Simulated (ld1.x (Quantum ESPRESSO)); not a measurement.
Scattering properties, PAW potential for americium

americium (Am), PAW, made with ld1.x (Quantum ESPRESSO) 7.5 (LDA (PZ), scalar-relativistic). Core [Xe] 4f14 5d10, reference 5f7 6s2 6p6 6d0 7s2 7p0. Waves: 6s (bound): rcut 2.25, rcutus 2.90 bohr; 7s (bound): rcut 2.25, rcutus 2.90 bohr; 6p (bound): rcut 2.45, rcutus 3.00 bohr; 7p (bound, empty): rcut 2.45, rcutus 3.00 bohr; 6d (bound, empty): rcut 1.95, rcutus 2.60 bohr; 6d channel at 0.35 Ry: rcut 1.95, rcutus 2.60 bohr; 5f (bound): rcut 1.15, rcutus 1.25 bohr; 5f channel at 0.4 Ry: rcut 1.15, rcutus 1.25 bohr. Local part: all-electron potential smoothed inside 2.30 bohr (lloc = -1). Core correction: Bessel-smoothed model core, default radius (core density twice the valence density). Augmentation charge: BESSEL, radius 0.95 bohr.

The phase is arctan(r·u′/u) with u = r·R(r), unwrapped; energies in Ry, scanned from -6 to 5 Ry. A pole is an energy at which the radial function vanishes at the test radius. The pseudo phase is shifted by a multiple of π to meet the all-electron one at the reference energy, and phase errors are pseudo minus all-electron; the curves can meet again beyond the range given. Levels narrower than the energy grid can be missing from the lists of poles.

**Question.** For each channel, where are the poles, and over which energies does the pseudopotential scatter like the atom?

**Answer.**

| channel | radius (bohr) | reference energy (Ry) | poles, all-electron | poles, pseudo | unbroken range about the reference energy with phases within 0.05 rad | phase error 1 Ry above the reference energy (rad) |
| --- | --- | --- | --- | --- | --- | --- |
| s | 3.25 | -0.30 | -3.73, 1.63 | -3.73, 1.67 | below 3.6 | +0.002 |
| p | 3.25 | -0.07 | -1.57, 3.20 | -3.10, -1.57, 2.74 | -2.9 to 0.6 | -0.118 |
| d | 3.25 | -0.10 | 0.68 | 0.68 | below 2.6 | -0.000 |
| f | 3.25 | -0.20 | -0.14, 3.34 | -0.14, 3.34 | the whole range | -0.000 |

The ghost test of this file was not conclusive. Its overlap operator is not positive definite in a basis up to 400 Ry (lowest eigenvalue p -0.22), so the file is unfit for use: the generalised eigenproblem breaks down once the basis is large enough, and its test numbers describe a broken file.

Phases in the s channel:

```json
{"E (Ry)": "-6.00", "all-electron": "1.435", "pseudo": "1.435"}
{"E (Ry)": "-5.74", "all-electron": "1.431", "pseudo": "1.431"}
{"E (Ry)": "-5.48", "all-electron": "1.427", "pseudo": "1.427"}
{"E (Ry)": "-5.22", "all-electron": "1.422", "pseudo": "1.422"}
{"E (Ry)": "-4.96", "all-electron": "1.417", "pseudo": "1.417"}
{"E (Ry)": "-4.70", "all-electron": "1.410", "pseudo": "1.410"}
{"E (Ry)": "-4.44", "all-electron": "1.402", "pseudo": "1.402"}
{"E (Ry)": "-4.18", "all-electron": "1.390", "pseudo": "1.391"}
{"E (Ry)": "-3.92", "all-electron": "1.357", "pseudo": "1.357"}
{"E (Ry)": "-3.66", "all-electron": "-1.693", "pseudo": "-1.693"}
{"E (Ry)": "-3.40", "all-electron": "-1.742", "pseudo": "-1.741"}
{"E (Ry)": "-3.14", "all-electron": "-1.758", "pseudo": "-1.758"}
{"E (Ry)": "-2.88", "all-electron": "-1.773", "pseudo": "-1.772"}
{"E (Ry)": "-2.62", "all-electron": "-1.788", "pseudo": "-1.788"}
{"E (Ry)": "-2.36", "all-electron": "-1.805", "pseudo": "-1.805"}
{"E (Ry)": "-2.10", "all-electron": "-1.826", "pseudo": "-1.826"}
{"E (Ry)": "-1.84", "all-electron": "-1.853", "pseudo": "-1.853"}
{"E (Ry)": "-1.58", "all-electron": "-1.889", "pseudo": "-1.888"}
{"E (Ry)": "-1.32", "all-electron": "-1.939", "pseudo": "-1.938"}
{"E (Ry)": "-1.06", "all-electron": "-2.014", "pseudo": "-2.014"}
{"E (Ry)": "-0.80", "all-electron": "-2.143", "pseudo": "-2.143"}
{"E (Ry)": "-0.54", "all-electron": "-2.399", "pseudo": "-2.399"}
{"E (Ry)": "-0.28", "all-electron": "-2.976", "pseudo": "-2.975"}
{"E (Ry)": "-0.02", "all-electron": "-3.786", "pseudo": "-3.785"}
{"E (Ry)": "0.24", "all-electron": "-4.234", "pseudo": "-4.232"}
{"E (Ry)": "0.50", "all-electron": "-4.437", "pseudo": "-4.435"}
{"E (Ry)": "0.76", "all-electron": "-4.546", "pseudo": "-4.544"}
{"E (Ry)": "1.02", "all-electron": "-4.615", "pseudo": "-4.612"}
{"E (Ry)": "1.28", "all-electron": "-4.663", "pseudo": "-4.660"}
{"E (Ry)": "1.54", "all-electron": "-4.701", "pseudo": "-4.697"}
{"E (Ry)": "1.80", "all-electron": "-4.732", "pseudo": "-4.727"}
{"E (Ry)": "2.06", "all-electron": "-4.760", "pseudo": "-4.753"}
{"E (Ry)": "2.32", "all-electron": "-4.787", "pseudo": "-4.778"}
{"E (Ry)": "2.58", "all-electron": "-4.814", "pseudo": "-4.803"}
{"E (Ry)": "2.84", "all-electron": "-4.843", "pseudo": "-4.828"}
{"E (Ry)": "3.10", "all-electron": "-4.878", "pseudo": "-4.856"}
{"E (Ry)": "3.36", "all-electron": "-4.921", "pseudo": "-4.889"}
{"E (Ry)": "3.62", "all-electron": "-4.981", "pseudo": "-4.931"}
{"E (Ry)": "3.88", "all-electron": "-5.073", "pseudo": "-4.987"}
{"E (Ry)": "4.14", "all-electron": "-5.237", "pseudo": "-5.070"}
{"E (Ry)": "4.40", "all-electron": "-5.592", "pseudo": "-5.207"}
{"E (Ry)": "4.66", "all-electron": "-6.364", "pseudo": "-5.475"}
{"E (Ry)": "4.92", "all-electron": "-7.080", "pseudo": "-6.047"}
```

Run time: the calculation behind this needed 3.2 s of wall time on one thread (processor not recorded).
